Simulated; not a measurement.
Caution, from a PySCF single point (B3LYP-D3(BJ)/def2-TZVPD) at this geometry: the highest occupied level lies above zero, so the state may not be bound. This singlet lies 0.35 eV below the relaxed triplet at the level frozen-core CCSD(T)/aug-cc-pVTZ // B3LYP-D3(BJ)/def2-SVPD (unnamed code).

Species: H$_{3}$BFSi, SMILES `F[B-][SiH3]` (lower singlet) (charge -1, multiplicity 1).

**Question.** Give a relaxed geometry from B3LYP-D3(BJ)/def2-SVPD (unnamed code).

**Answer.** the end point of this relaxation (outside a Z-matrix the atoms follow the SMILES, hydrogens last).
Z-matrix (Å, degrees):
```
Si
H 1 1.5170
H 1 1.5170 2 101.97
H 1 1.5474 2 101.42 3 104.44
B 1 2.1858 2 106.19 3 -111.01
F 5 1.3718 1 111.74 2 -125.97
```
